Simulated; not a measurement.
Calculated with an electronic-structure code (gas phase, PBE0-D4/def2-TZVP geometries, no zero-point term in ΔE). CCSD(T)/CBS is the MP2 limit (def2-TZVPP, def2-QZVPP) plus CCSD(T) − MP2 in def2-TZVPP, frozen cores. Functionals use def2-TZVPP. B3LYP here is the variant with VWN-RPA as its local correlation; programs differ in this. def2 core potentials past Kr. For In outer-core shells are correlated without core-valence functions, which leaves a few kJ/mol of doubt a bond. One conformer a species, not always the lowest.

`O=[CH][InH][SiH2]O` + `C=C[SiH](O)O` → `C=C[SiH](O)O[SiH2]O` + `O=[CH][InH2]`  (cleavage of the Si–In bond)

CCSD(T)/CBS gives -22.8 kcal/mol.

(1) Another level gave -20.0 kcal/mol. Which?
A. B3LYP/def2-TZVPP
B. PBE0/def2-TZVPP
C. B2PLYP/def2-TZVPP
D. SCS-MP2/def2-TZVPP

Largest T1 diagnostic among the species: 0.017.

Answers

(1) B. PBE0 -20.0, SCS-MP2/def2-TZVPP -25.1, B2PLYP -23.6, B3LYP -22.6 kcal/mol.

From PBE to PBE0 (25 % exact exchange), in def2-TZVPP and without D4, ΔE moves by −2.1 kcal/mol. The D4 term adds −1.1 kcal/mol with B3LYP and −0.7 kcal/mol with PBE0; it sums over pairs of atoms, weighted by their polarisabilities, and B3LYP, whose exchange is more repulsive, gets the larger term. In def2-TZVPP, CCSD(T) changes the Hartree–Fock value by +6.4 kcal/mol (the triples alone add +0.9 kcal/mol) and MP2 changes it by +6.4 kcal/mol.

CCSD(T)/CBS has its own doubt, a few kJ/mol and more with outer-core shells, so smaller differences from it don't rank the levels.

Wall times of runs on species here (6 to 15 atoms): PBE0-D4/def2-TZVPP single point (4 runs), 2.1 to 6.5 s each on 2 to 4 threads, plus one NVIDIA H100 GPU for one of the runs; PBE0-D4/def2-TZVP vibrational analysis (3 runs), 59 s to 3.1 min each on 2 to 4 threads. They ran on various AMD EPYC and Arm Neoverse processors. The hosts and some GPUs were shared, and the program was a development build.
